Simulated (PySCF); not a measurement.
All values below come from M06-2X/def2-TZVP // B3LYP-D3(BJ)/def2-TZVP in PySCF.

```python
import json, numpy as np
from pyscf import gto, dft
from fastk import lowrank_exchange
atoms = """
O      1.245651    -0.734845     0.008343
Al    -0.078174     0.312550    -0.006576
O     -1.649314    -0.293701     0.017936
Cl     0.170728     2.386951    -0.055648
H      2.157194    -0.439543    -0.004527
H     -1.846084    -1.231412     0.040473
"""
def scf(charge, spin, dm0=None):
    mol = gto.M(atom=atoms, basis='def2-tzvp', ecp={}, charge=charge, spin=spin, verbose=4, max_memory=5040)
    mf = dft.KS(mol, xc='m062x').density_fit(auxbasis="def2-universal-jkfit")
    mf.grids.level = 4
    mf.conv_tol = 1e-8
    mf.max_cycle = 60
    mf.kernel(dm0)
    if not mf.converged:
        mf = mf.newton().run(mf.mo_coeff, mf.mo_occ).undo_soscf()
    return mf
mf = scf(0, 0)
lowrank_exchange(mf)  # same exchange matrices as the stock routine, built faster for response steps
e, occ = np.ravel(mf.mo_energy), np.ravel(mf.mo_occ)
ev = 27.211386245988
occupied, empty = np.sort(e[occ > 0]) * ev, np.sort(e[occ == 0]) * ev
print("highest occupied levels (eV):", np.round(occupied[-6:], 3))
print("lowest empty levels (eV):", np.round(empty[:6], 3))
res = dict(converged=bool(mf.converged), energy=mf.e_tot, dispersion=float(mf.get_dispersion()) if mf.do_disp() else 0.0, nlc=bool(mf.do_nlc()), nao=mf.mol.nao, cycles=mf.cycles,
           occupied=occupied[-8:].tolist(), empty=empty[:8].tolist(), dipole=mf.dip_moment().tolist(), s2=float(mf.spin_square()[0]),
           mulliken=mf.mulliken_pop(verbose=3)[1].tolist(), meta_lowdin=mf.mulliken_meta(verbose=3)[1].tolist())
mf.grids = dft.gen_grid.Grids(mf.mol).set(level=2).build()  # coarser grid for the response steps
for singlet, n in ((True, 6), (False, 3)):
    td = mf.TDA(); td.singlet = singlet; td.nstates = n; td.conv_tol = 1e-4; td.kernel(); td.analyze(verbose=3)
    res["singlets" if singlet else "triplets"] = dict(e=(td.e * ev).tolist(), converged=np.ravel(td.converged).tolist(), f=td.oscillator_strength().tolist() if singlet else None)
dm = mf.make_rdm1()
res["vertical"] = []
for charge, spin in [(1, 1)]:
    ion = scf(charge, spin, np.array([dm / 2, dm / 2]) if dm.ndim == 2 else dm.sum(0))
    res["vertical"].append(dict(charge=charge, spin=spin, energy=ion.e_tot, converged=bool(ion.converged), s2=float(ion.spin_square()[0]), homo=float(np.ravel(ion.mo_energy)[np.ravel(ion.mo_occ) > 0].max() * ev)))
json.dump(res, open("result.json", "w"))
```

Output (fastk is a local helper that only speeds up exchange builds; the second block of atomic charges is the meta-Löwdin one):

```
nuclear repulsion = 198.851050986847
number of shells = 56
number of NR pGTOs = 234
number of NR cGTOs = 148
basis = def2-tzvp
ecp = {}

******** <class 'pyscf.df.df_jk.DFRKS'> ********
method = DFRKS
initial guess = minao
damping factor = 0
level_shift factor = 0
DIIS = <class 'pyscf.scf.diis.CDIIS'>
diis_start_cycle = 1
diis_space = 8
diis_damp = 0
SCF conv_tol = 1e-08
SCF conv_tol_grad = None
SCF max_cycles = 60
direct_scf = False
XC library pyscf.dft.libxc version 7.1.2
    S. Lehtola, C. Steigemann, M. J. T. Oliveira, and M. A. L. Marques,  SoftwareX 7, 1–5 (2018)
XC functionals = m062x
    Y. Zhao and D. G. Truhlar,  Theor. Chem. Acc. 120, 215 (2008)
    Y. Zhao and D. G. Truhlar,  Theor. Chem. Acc. 120, 215 (2008)
radial grids:
    Treutler-Ahlrichs [JCP 102, 346 (1995); DOI:10.1063/1.469408] (M4) radial grids

becke partition: Becke, JCP 88, 2547 (1988); DOI:10.1063/1.454033
grids dens level: 4
symmetrized grids: False
small_rho_cutoff = 0
Initial guess from minao.
tot grids = 145320
******** <class 'pyscf.df.df.DF'> ********
auxbasis = def2-universal-jkfit
init E= -854.595894864237
  HOMO = -0.427366464150101  LUMO = -0.087356884574767  gap/eV = 9.25213
cycle= 1 E= -854.323867666832  delta_E= 0.272  |g|= 0.916  |ddm|= 2.06
  HOMO = -0.273800137624748  LUMO = 0.00877614526798656  gap/eV = 7.68929
cycle= 2 E= -854.236376979933  delta_E= 0.0875  |g|= 1.19  |ddm|= 0.978
  HOMO = -0.379938350800513  LUMO = -0.00593056573405756  gap/eV = 10.17727
cycle= 3 E= -854.4782924952  delta_E= -0.242  |g|= 0.0594  |ddm|= 0.546
  HOMO = -0.395306348753063  LUMO = -0.00621114363640551  gap/eV = 10.58782
cycle= 4 E= -854.478997264483  delta_E= -0.000705  |g|= 0.0227  |ddm|= 0.058
  HOMO = -0.391215556861444  LUMO = -0.00669326003783271  gap/eV = 10.46338
cycle= 5 E= -854.47910306893  delta_E= -0.000106  |g|= 0.00457  |ddm|= 0.0205
  HOMO = -0.391581531541857  LUMO = -0.00645756935692894  gap/eV = 10.47976
cycle= 6 E= -854.479108404593  delta_E= -5.34e-06  |g|= 0.00123  |ddm|= 0.00519
  HOMO = -0.391632336193128  LUMO = -0.00658728227699942  gap/eV = 10.47761
cycle= 7 E= -854.479108820432  delta_E= -4.16e-07  |g|= 0.000628  |ddm|= 0.00125
  HOMO = -0.391614130102489  LUMO = -0.00657196642196787  gap/eV = 10.47753
cycle= 8 E= -854.479108898687  delta_E= -7.83e-08  |g|= 0.000236  |ddm|= 0.000438
  HOMO = -0.391617546024726  LUMO = -0.0065600055559212  gap/eV = 10.47795
cycle= 9 E= -854.479108911075  delta_E= -1.24e-08  |g|= 5.67e-05  |ddm|= 0.000183
  HOMO = -0.391623909499525  LUMO = -0.00656402328571347  gap/eV = 10.47801
cycle= 10 E= -854.479108912006  delta_E= -9.31e-10  |g|= 7.81e-06  |ddm|= 5.14e-05
  HOMO = -0.391622268617178  LUMO = -0.00656399446197418  gap/eV = 10.47797
Extra cycle  E= -854.479108912029  delta_E= -2.32e-11  |g|= 4.53e-06  |ddm|= 1.13e-05
converged SCF energy = -854.479108912029
highest occupied levels (eV): [-11.865 -11.815 -11.691 -11.172 -10.763 -10.657]
lowest empty levels (eV): [-0.179  0.699  1.819  2.353  3.356  4.039]
Dipole moment(X, Y, Z, Debye):  1.12263, -1.45595,  0.02546
 ** Mulliken atomic charges  **
charge of    0O =     -0.55946
charge of    1Al =      0.68690
charge of    2O =     -0.55392
charge of    3Cl =     -0.24559
charge of    4H =      0.33609
charge of    5H =      0.33597
 ** Mulliken atomic charges  **
charge of    0O =     -0.79421
charge of    1Al =      1.19900
charge of    2O =     -0.78655
charge of    3Cl =     -0.33670
charge of    4H =      0.35945
charge of    5H =      0.35901
tot grids = 56800

******** <class 'pyscf.tdscf.rks.TDA'> for <class 'pyscf.df.df_jk.DFRKS'> ********
nstates = 6 singlet
deg_eia_thresh = 1.000e-03
wfnsym = None
conv_tol = 0.0001
eigh lindep = 1e-12
eigh level_shift = 0
eigh max_cycle = 100

Excitation energies (eV)
[7.34665854 7.34993328 7.4075134  8.06952981 8.18207375 8.20178927]

** Singlet excitation energies and oscillator strengths **
Excited State   1:      7.34666 eV    168.76 nm  f=0.0323
Excited State   2:      7.34993 eV    168.69 nm  f=0.0010
Excited State   3:      7.40751 eV    167.38 nm  f=0.0005
Excited State   4:      8.06953 eV    153.64 nm  f=0.0010
Excited State   5:      8.18207 eV    151.53 nm  f=0.0514
Excited State   6:      8.20179 eV    151.17 nm  f=0.0438

******** <class 'pyscf.tdscf.rks.TDA'> for <class 'pyscf.df.df_jk.DFRKS'> ********
nstates = 3 triplet
deg_eia_thresh = 1.000e-03
wfnsym = None
conv_tol = 0.0001
eigh lindep = 1e-12
eigh level_shift = 0
eigh max_cycle = 100

Excitation energies (eV)
[6.98692269 7.02011257 7.04684844]

** Triplet excitation energies and oscillator strengths **
Excited State   1:      6.98692 eV    177.45 nm  f=0.0000
Excited State   2:      7.02011 eV    176.61 nm  f=0.0000
Excited State   3:      7.04685 eV    175.94 nm  f=0.0000

nuclear repulsion = 198.851050986847
number of shells = 56
number of NR pGTOs = 234
number of NR cGTOs = 148
basis = def2-tzvp
ecp = {}

******** <class 'pyscf.df.df_jk.DFUKS'> ********
method = DFUKS
initial guess = minao
damping factor = 0
level_shift factor = 0
DIIS = <class 'pyscf.scf.diis.CDIIS'>
diis_start_cycle = 1
diis_space = 8
diis_damp = 0
SCF conv_tol = 1e-08
SCF conv_tol_grad = None
SCF max_cycles = 60
direct_scf = False
number electrons alpha = 24  beta = 23
XC library pyscf.dft.libxc version 7.1.2
    S. Lehtola, C. Steigemann, M. J. T. Oliveira, and M. A. L. Marques,  SoftwareX 7, 1–5 (2018)
XC functionals = m062x
    Y. Zhao and D. G. Truhlar,  Theor. Chem. Acc. 120, 215 (2008)
    Y. Zhao and D. G. Truhlar,  Theor. Chem. Acc. 120, 215 (2008)
radial grids:
    Treutler-Ahlrichs [JCP 102, 346 (1995); DOI:10.1063/1.469408] (M4) radial grids

becke partition: Becke, JCP 88, 2547 (1988); DOI:10.1063/1.454033
grids dens level: 4
symmetrized grids: False
small_rho_cutoff = 0
tot grids = 145320
******** <class 'pyscf.df.df.DF'> ********
auxbasis = def2-universal-jkfit
init E= -854.479108912029
  alpha nocc = 24  HOMO = -0.391623581226087  LUMO = -0.00656413866527911
  beta  nocc = 23  HOMO = -0.395523733663106  LUMO = -0.391623581226088

WARN: HOMO -0.391623581226087 >= LUMO -0.391623581226088

cycle= 1 E= -853.98098513599  delta_E= 0.498  |g|= 0.276  |ddm|= 0.525
  alpha nocc = 24  HOMO = -0.586640382145924  LUMO = -0.242659318680428
  beta  nocc = 23  HOMO = -0.586186789245418  LUMO = -0.584244118404886
  HOMO = -0.586186789245  LUMO = -0.584244118405  gap/eV = 0.05286
cycle= 2 E= -853.976066779321  delta_E= 0.00492  |g|= 0.344  |ddm|= 0.592
  alpha nocc = 24  HOMO = -0.613094139524188  LUMO = -0.223836202299235
  beta  nocc = 23  HOMO = -0.611595412160111  LUMO = -0.526092640348722
  HOMO = -0.61159541216  LUMO = -0.526092640349  gap/eV = 2.32665
cycle= 3 E= -854.026194561524  delta_E= -0.0501  |g|= 0.151  |ddm|= 0.346
  alpha nocc = 24  HOMO = -0.604183118796695  LUMO = -0.214958005926385
  beta  nocc = 23  HOMO = -0.602435186964799  LUMO = -0.506541619585171
  HOMO = -0.602435186965  LUMO = -0.506541619585  gap/eV = 2.60940
cycle= 4 E= -854.034418114391  delta_E= -0.00822  |g|= 0.0239  |ddm|= 0.0796
  alpha nocc = 24  HOMO = -0.596513158164814  LUMO = -0.209883384643792
  beta  nocc = 23  HOMO = -0.594894747855707  LUMO = -0.495796747301696
  HOMO = -0.594894747856  LUMO = -0.495796747302  gap/eV = 2.69659
cycle= 5 E= -854.034806432091  delta_E= -0.000388  |g|= 0.0132  |ddm|= 0.026
  alpha nocc = 24  HOMO = -0.600084892053888  LUMO = -0.210523141060992
  beta  nocc = 23  HOMO = -0.598410584890726  LUMO = -0.494162680250682
  HOMO = -0.598410584891  LUMO = -0.494162680251  gap/eV = 2.83673
cycle= 6 E= -854.034952484607  delta_E= -0.000146  |g|= 0.00854  |ddm|= 0.0149
  alpha nocc = 24  HOMO = -0.598267775526504  LUMO = -0.210988182352537
  beta  nocc = 23  HOMO = -0.596678974338649  LUMO = -0.493607327839356
  HOMO = -0.596678974339  LUMO = -0.493607327839  gap/eV = 2.80472
cycle= 7 E= -854.035057548463  delta_E= -0.000105  |g|= 0.00434  |ddm|= 0.0129
  alpha nocc = 24  HOMO = -0.597443802380345  LUMO = -0.210819261403583
  beta  nocc = 23  HOMO = -0.595958957392809  LUMO = -0.49320738270923
  HOMO = -0.595958957393  LUMO = -0.493207382709  gap/eV = 2.79601
cycle= 8 E= -854.035134111517  delta_E= -7.66e-05  |g|= 0.00356  |ddm|= 0.014
  alpha nocc = 24  HOMO = -0.596233617911941  LUMO = -0.210954946708215
  beta  nocc = 23  HOMO = -0.594951686022402  LUMO = -0.492895671721492
  HOMO = -0.594951686022  LUMO = -0.492895671721  gap/eV = 2.77709
cycle= 9 E= -854.035203861971  delta_E= -6.98e-05  |g|= 0.00298  |ddm|= 0.0186
  alpha nocc = 24  HOMO = -0.595506665220006  LUMO = -0.210889791726402
  beta  nocc = 23  HOMO = -0.594453707400832  LUMO = -0.492907857947678
  HOMO = -0.594453707401  LUMO = -0.492907857948  gap/eV = 2.76320
cycle= 10 E= -854.035240655787  delta_E= -3.68e-05  |g|= 0.00219  |ddm|= 0.0167
  alpha nocc = 24  HOMO = -0.595328403331634  LUMO = -0.210746123505193
  beta  nocc = 23  HOMO = -0.594425316970018  LUMO = -0.492983389741227
  HOMO = -0.59442531697  LUMO = -0.492983389741  gap/eV = 2.76038
cycle= 11 E= -854.035253773683  delta_E= -1.31e-05  |g|= 0.000864  |ddm|= 0.0103
  alpha nocc = 24  HOMO = -0.59516662314099  LUMO = -0.210779646499917
  beta  nocc = 23  HOMO = -0.594316862035659  LUMO = -0.493070479840917
  HOMO = -0.594316862036  LUMO = -0.493070479841  gap/eV = 2.75505
cycle= 12 E= -854.035256652345  delta_E= -2.88e-06  |g|= 0.000883  |ddm|= 0.00497
  alpha nocc = 24  HOMO = -0.595312770059114  LUMO = -0.210748674982849
  beta  nocc = 23  HOMO = -0.594477038311728  LUMO = -0.493191203843445
  HOMO = -0.594477038312  LUMO = -0.493191203843  gap/eV = 2.75613
cycle= 13 E= -854.035258867139  delta_E= -2.21e-06  |g|= 0.000356  |ddm|= 0.00412
  alpha nocc = 24  HOMO = -0.595327413571731  LUMO = -0.21075791457653
  beta  nocc = 23  HOMO = -0.594482665829253  LUMO = -0.493208252989199
  HOMO = -0.594482665829  LUMO = -0.493208252989  gap/eV = 2.75582
cycle= 14 E= -854.035259533957  delta_E= -6.67e-07  |g|= 0.000173  |ddm|= 0.00278
  alpha nocc = 24  HOMO = -0.595448002590441  LUMO = -0.210768391946274
  beta  nocc = 23  HOMO = -0.594564790969925  LUMO = -0.493215121763143
  HOMO = -0.59456479097  LUMO = -0.493215121763  gap/eV = 2.75786
cycle= 15 E= -854.035259807852  delta_E= -2.74e-07  |g|= 8.22e-05  |ddm|= 0.00153
  alpha nocc = 24  HOMO = -0.595468367652332  LUMO = -0.210765918606397
  beta  nocc = 23  HOMO = -0.594571618773872  LUMO = -0.493214251981868
  HOMO = -0.594571618774  LUMO = -0.493214251982  gap/eV = 2.75807
cycle= 16 E= -854.035259879682  delta_E= -7.18e-08  |g|= 6.09e-05  |ddm|= 0.000657
  alpha nocc = 24  HOMO = -0.595502203383999  LUMO = -0.210766791161893
  beta  nocc = 23  HOMO = -0.594597616410602  LUMO = -0.493226408653115
  HOMO = -0.594597616411  LUMO = -0.493226408653  gap/eV = 2.75845
cycle= 17 E= -854.035259908497  delta_E= -2.88e-08  |g|= 3.87e-05  |ddm|= 0.000532
  alpha nocc = 24  HOMO = -0.595505153379616  LUMO = -0.21076811608146
  beta  nocc = 23  HOMO = -0.594596977793666  LUMO = -0.493225478577635
  HOMO = -0.594596977794  LUMO = -0.493225478578  gap/eV = 2.75846
cycle= 18 E= -854.035259916825  delta_E= -8.33e-09  |g|= 1.85e-05  |ddm|= 0.000227
  alpha nocc = 24  HOMO = -0.595510737411681  LUMO = -0.210766360203254
  beta  nocc = 23  HOMO = -0.594603125293266  LUMO = -0.493225822241271
  HOMO = -0.594603125293  LUMO = -0.493225822241  gap/eV = 2.75862
Extra cycle  E= -854.03525991776  delta_E= -9.35e-10  |g|= 1.74e-05  |ddm|= 4.34e-05
converged SCF energy = -854.03525991776  <S^2> = 0.76366024  2S+1 = 2.0136139
```

Cost: around 8 core-minutes (rough).
